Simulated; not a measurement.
Geometry optimisation of 2,4,6-triphenyltriazine (C₂₁H₁₅N₃).

```yaml
crystal:
  periodic: [false, false, false]
  atoms:
    - {symbol: C, position_ang: [-2.037890, 5.150840, 0.110070]}
    - {symbol: C, position_ang: [-0.668870, 4.950390, 0.024210]}
    - {symbol: C, position_ang: [-0.157660, 3.667420, -0.005120]}
    - {symbol: C, position_ang: [-1.017110, 2.572210, 0.050700]}
    - {symbol: C, position_ang: [-0.479250, 1.211810, 0.024430]}
    - {symbol: N, position_ang: [0.839440, 1.063250, -0.060780]}
    - {symbol: C, position_ang: [1.285150, -0.189680, -0.081400]}
    - {symbol: C, position_ang: [2.729690, -0.403730, -0.176540]}
    - {symbol: C, position_ang: [3.596540, 0.685440, -0.239440]}
    - {symbol: C, position_ang: [4.959690, 0.480790, -0.330660]}
    - {symbol: C, position_ang: [5.468680, -0.808580, -0.358890]}
    - {symbol: C, position_ang: [4.610830, -1.895910, -0.296240]}
    - {symbol: C, position_ang: [3.246940, -1.697330, -0.204550]}
    - {symbol: N, position_ang: [0.498090, -1.259770, -0.022900]}
    - {symbol: C, position_ang: [-0.807470, -1.019850, 0.058200]}
    - {symbol: C, position_ang: [-1.713280, -2.167410, 0.122760]}
    - {symbol: C, position_ang: [-3.089850, -1.970360, 0.212630]}
    - {symbol: C, position_ang: [-3.942450, -3.055560, 0.275040]}
    - {symbol: C, position_ang: [-3.429870, -4.343390, 0.247430]}
    - {symbol: C, position_ang: [-2.061110, -4.545370, 0.157820]}
    - {symbol: C, position_ang: [-1.203730, -3.464130, 0.095650]}
    - {symbol: N, position_ang: [-1.338840, 0.199010, 0.085430]}
    - {symbol: C, position_ang: [-2.392280, 2.779320, 0.136320]}
    - {symbol: C, position_ang: [-2.897650, 4.064650, 0.165190]}
    - {symbol: H, position_ang: [-2.434980, 6.155570, 0.136870]}
    - {symbol: H, position_ang: [-0.001890, 5.799650, -0.016600]}
    - {symbol: H, position_ang: [0.904220, 3.491370, -0.068430]}
    - {symbol: H, position_ang: [3.181740, 1.680760, -0.215570]}
    - {symbol: H, position_ang: [5.630760, 1.326310, -0.380200]}
    - {symbol: H, position_ang: [6.535260, -0.967530, -0.429280]}
    - {symbol: H, position_ang: [5.010910, -2.899460, -0.316990]}
    - {symbol: H, position_ang: [2.565410, -2.531330, -0.153980]}
    - {symbol: H, position_ang: [-3.470800, -0.961710, 0.232390]}
    - {symbol: H, position_ang: [-5.009790, -2.901190, 0.345880]}
    - {symbol: H, position_ang: [-4.097400, -5.191650, 0.296440]}
    - {symbol: H, position_ang: [-1.666500, -5.551000, 0.139270]}
    - {symbol: H, position_ang: [-0.136070, -3.600620, 0.028090]}
    - {symbol: H, position_ang: [-3.044610, 1.921800, 0.180540]}
    - {symbol: H, position_ang: [-3.964020, 4.224980, 0.232230]}
basis:
  gaussian: {orbitals: def2-SVP, fitting: {mean_field: def2-universal-jkfit}}
hamiltonian: {xc: r2scan, dispersion: d4}
scf: {lower_state_search: "off"}
output: {orbitals: {seedname: orbitals}}
relax: {f_tol: 0.03, max_steps: 70}
```

```sh
$ dft run in.yaml --threads 2 --pin off --events-out ev --progress --plain --max-ram 32768MiB --backend cuda --devices 0, --max-vram 18GiB
```

It prints (some lines left out):

```
Functional definition: r2SCAN
mean field -26457.60689852 eV, -972.2991199105 hartree, gradient 9.2e-6 eV, S^2 0.000000; 0 other end points of the search recorded, 0 dependent functions left out
relax step   1: F+E_penalty+E_count = -26458.05857358 eV  Δ(F+E_penalty+E_count) = +0.000e0 eV  max|allowed force component| = 5.696e-1 eV/Å  Δτ_max = 0.0000 Å  (18 SCF iters, accepted)
mean field -26457.76510279 eV, -972.3049338102 hartree, gradient 1.8e-6 eV, S^2 0.000000; 0 other end points of the search recorded, 0 dependent functions left out
relax step   2: F+E_penalty+E_count = -26458.21265160 eV  Δ(F+E_penalty+E_count) = -1.541e-1 eV  max|allowed force component| = 2.306e-1 eV/Å  Δτ_max = 0.0519 Å  (21 SCF iters, accepted)
mean field -26457.77795627 eV, -972.3054061667 hartree, gradient 1.8e-6 eV, S^2 0.000000; 0 other end points of the search recorded, 0 dependent functions left out
relax step   3: F+E_penalty+E_count = -26458.22420529 eV  Δ(F+E_penalty+E_count) = -1.155e-2 eV  max|allowed force component| = 9.556e-2 eV/Å  Δτ_max = 0.0173 Å  (22 SCF iters, accepted)
mean field -26457.77820385 eV, -972.3054152654 hartree, gradient 2.1e-6 eV, S^2 0.000000; 0 other end points of the search recorded, 0 dependent functions left out
relax step   4: F+E_penalty+E_count = -26458.22440103 eV  Δ(F+E_penalty+E_count) = -1.957e-4 eV  max|allowed force component| = 2.557e-3 eV/Å  Δτ_max = 0.0013 Å  (15 SCF iters, accepted)
Total energy: -26458.22442117 eV, -972.3218134492 hartree
Atom 0 at    -2.058511     5.202273     0.110634 Å, force    -0.000077     0.000140    -0.000055 eV/Å
Atom 1 at    -0.676795     4.997394     0.024562 Å, force     0.000733    -0.000789    -0.000296 eV/Å
Atom 2 at    -0.161699     3.701889    -0.003400 Å, force     0.000847     0.000980    -0.000119 eV/Å
Atom 3 at    -1.026995     2.595255     0.054974 Å, force     0.000921    -0.002529    -0.000276 eV/Å
Atom 4 at    -0.482516     1.219242     0.025739 Å, force    -0.000585     0.001322     0.000266 eV/Å
Atom 5 at     0.846761     1.071746    -0.060477 Å, force     0.001267     0.001508    -0.000267 eV/Å
Atom 6 at     1.294668    -0.191183    -0.084020 Å, force     0.001423    -0.000226     0.000287 eV/Å
Atom 7 at     2.755842    -0.407010    -0.179404 Å, force    -0.002557     0.000290     0.000031 eV/Å
Atom 8 at     3.632342     0.690483    -0.242942 Å, force     0.000721     0.001086    -0.000280 eV/Å
Atom 9 at     5.008573     0.484835    -0.333151 Å, force    -0.000870     0.000544     0.000247 eV/Å
Atom 10 at     5.524152    -0.815910    -0.360786 Å, force     0.000150    -0.000046     0.000089 eV/Å
Atom 11 at     4.656794    -1.912370    -0.297733 Å, force    -0.000966    -0.000214    -0.000229 eV/Å
Atom 12 at     3.279874    -1.711379    -0.207560 Å, force     0.000373    -0.001161     0.000182 eV/Å
Atom 13 at     0.502944    -1.271032    -0.026728 Å, force     0.000759    -0.001793    -0.000313 eV/Å
Atom 14 at    -0.812294    -1.027963     0.058289 Å, force    -0.000966    -0.001118     0.000013 eV/Å
Atom 15 at    -1.728929    -2.188184     0.124473 Å, force     0.001643     0.002051     0.000052 eV/Å
Atom 16 at    -3.117995    -1.990558     0.215177 Å, force    -0.001198     0.000270     0.000006 eV/Å
Atom 17 at    -3.979684    -3.085107     0.277545 Å, force     0.000272     0.000982     0.000022 eV/Å
Atom 18 at    -3.465527    -4.386420     0.250148 Å, force    -0.000149    -0.000114    -0.000217 eV/Å
Atom 19 at    -2.083818    -4.589562     0.159971 Å, force     0.000852     0.000512    -0.000046 eV/Å
Atom 20 at    -1.218447    -3.497941     0.097378 Å, force     0.000554    -0.001141    -0.000007 eV/Å
Atom 21 at    -1.349862     0.199373     0.087238 Å, force    -0.001914     0.000301     0.000161 eV/Å
Atom 22 at    -2.414163     2.807548     0.141420 Å, force    -0.001269     0.000104     0.000234 eV/Å
Atom 23 at    -2.924912     4.104787     0.168844 Å, force     0.000027    -0.001028     0.000070 eV/Å
Atom 24 at    -2.460993     6.219463     0.132354 Å, force    -0.000144     0.000353     0.000058 eV/Å
Atom 25 at     0.001745     5.854151    -0.020987 Å, force     0.000096     0.000280    -0.000069 eV/Å
Atom 26 at     0.913267     3.522204    -0.070410 Å, force    -0.000599     0.000177     0.000137 eV/Å
Atom 27 at     3.211508     1.697812    -0.220173 Å, force     0.000332    -0.000575    -0.000034 eV/Å
Atom 28 at     5.685187     1.342913    -0.382344 Å, force     0.000225     0.000176    -0.000020 eV/Å
Atom 29 at     6.604271    -0.975470    -0.431647 Å, force     0.000421    -0.000026     0.000103 eV/Å
Atom 30 at     5.058213    -2.929684    -0.319209 Å, force     0.000215    -0.000232    -0.000004 eV/Å
Atom 31 at     2.587588    -2.554324    -0.157508 Å, force     0.000470     0.000495     0.000003 eV/Å
Atom 32 at    -3.500567    -0.968034     0.235377 Å, force     0.000175    -0.000633    -0.000070 eV/Å
Atom 33 at    -5.059408    -2.924623     0.348023 Å, force    -0.000286    -0.000034     0.000040 eV/Å
Atom 34 at    -4.143097    -5.244110     0.299160 Å, force    -0.000278    -0.000296     0.000077 eV/Å
Atom 35 at    -1.680337    -5.606059     0.138441 Å, force     0.000012    -0.000310     0.000029 eV/Å
Atom 36 at    -0.137661    -3.636652     0.026792 Å, force    -0.000676     0.000016    -0.000065 eV/Å
Atom 37 at    -3.074395     1.938969     0.185936 Å, force     0.000302     0.000546     0.000181 eV/Å
Atom 38 at    -4.005144     4.263250     0.236023 Å, force    -0.000253     0.000134     0.000080 eV/Å
Dipole moment:     0.000029    -0.000012    -0.000040 e Å
Checks for a lower state left out: stability, starts, cluster_reference, orbital_swaps, neighbouring_geometries, increment
```

It took 27 s on 2 threads of AMD EPYC 7R13 on a shared host and a share (18 GiB) of an NVIDIA H100 80GB HBM3.

Single mean-field runs in def2-SVP are fitted with def2-universal-jkfit.
